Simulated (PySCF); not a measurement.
## Do core-level shifts follow atomic charges?

Compound: C₅H₁₄AlN.
Numbering: `[CH3:1][N+:2]1([CH3:3])[CH2:4][CH2:5][CH2:6][AlH2-:7]1`

Binding energies: PySCF 2.14.0, delta-SCF UKS SCAN, pcX-2 on the ionised atom, pcseg-1 elsewhere, spin-free X2C. Charges: PBE0/pcSseg-1 ground-state density, for the ionised atom.

```tsv
atom	environment	C 1s (eV)	Mulliken (e)	IAO (e)	Hirshfeld (e)	ESP (e)
C6	ring CH2 carbon	288.90	-0.583	-0.621	-0.229	-0.425
C5	ring CH2 carbon	290.54	-0.222	-0.242	-0.073	+0.003
C4	sp3 carbon bound to nitrogen	291.70	-0.051	-0.152	-0.013	-0.194
C1	N-methyl carbon	292.01	-0.083	-0.298	-0.052	-0.486
```

Task: How well does each charge scheme correlate with the binding energies over these sites?

Result: Mulliken: r = 0.98, slope 5.7 eV per e; Hirshfeld: r = 0.94, slope 13.9 eV per e; IAO: r = 0.84, slope 5.8 eV per e; ESP: r = 0.03, slope 0.2 eV per e. Mulliken charges have the highest r, on only 4 points.

Task: The point-charge model writes a binding energy as kq + V + constant, with V the potential of the other atoms' charges at the site. What does it give with the ESP charges?

Result: V = Σ 14.40 eV Å × q/r over all other atoms: +4.50 eV at C6, -0.97 eV at C5, +2.87 eV at C4, +7.11 eV at C1. Fitting binding energy − V to q gives k = 14.8 eV per e and leaves an rms residual of 0.52 eV, against 1.22 eV for the fit on q alone. The model has no term for differences in relaxation between sites.

Isolated species at its PBE0-D3(BJ)/def2-SVP geometry (one conformer only).

Time and hardware: of two timed runs behind this (inputs of 21 atoms), the shorter took 31 s of wall time and the longer 2.4 min, on one thread (processor not recorded). Among them: PBE0/pcSseg-1 NMR shielding, 31 s.
